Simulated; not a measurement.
C₂H₉GaTe⁻, that is Ga(TeMe2)H3 with one electron more. The state is a doublet with charge -1. Geometry PBE-D4/def2-SVP, that of the neutral singlet; atoms count from 1.

```xyz
13

Ga   -0.843   -1.413    1.505
Te    1.109    0.345    0.559
C    -0.306    1.896    0.017
C     1.155   -0.538   -1.420
H    -1.201    1.404   -0.407
H     0.161    2.591   -0.704
H    -0.574    2.430    0.948
H     0.115   -0.781   -1.707
H     1.623    0.166   -2.132
H     1.752   -1.465   -1.346
H    -1.194   -0.698    2.879
H     0.030   -2.741    1.539
H    -1.827   -1.195    0.269
```

In the def2 sets Te takes a core potential; there is no spin–orbit coupling. The highest occupied level of the charge -1 doublet lies above zero (up to 1.29 eV). Energy differences disagree on whether the electron is bound (positive means bound): -0.06 eV (vertical, against the charge 0 singlet, at PBE0-D4/def2-TZVPD), but 0.07 eV at B97M-V/def2-TZVPD.

Question: Estimate the Mulliken populations from the PBE0/def2-TZVPD orbitals of the program.

Answer: 
```tsv
atom	charge (e)	spin (α − β)
Ga1	0.34	-0.14
Te2	-0.88	1.14
C3	-0.46	-0.15
C4	-0.45	-0.16
H5	0.19	0.03
H6	0.22	0.00
H7	0.11	0.10
H8	0.18	0.03
H9	0.22	-0.01
H10	0.10	0.11
H11	-0.18	0.02
H12	-0.19	0.02
H13	-0.20	0.00
```
Mulliken values depend strongly on the basis. With diffuse functions, as here, like atoms can get unlike values, and bond orders can come out too low or too high.

Question: Where does the spin sit?

Answer: Summed by element: Ga -0.14, Te 1.14, C -0.31, H 0.30, of 1 unpaired in all. Largest on single atoms: Te2 1.14, C4 -0.16, C3 -0.15.

Question: And the Mayer bond orders between heavy atoms (over 0.3)?

Answer: Ga1–Te2 0.33 (2.79 Å); Te2–C3 0.31 (2.17 Å).
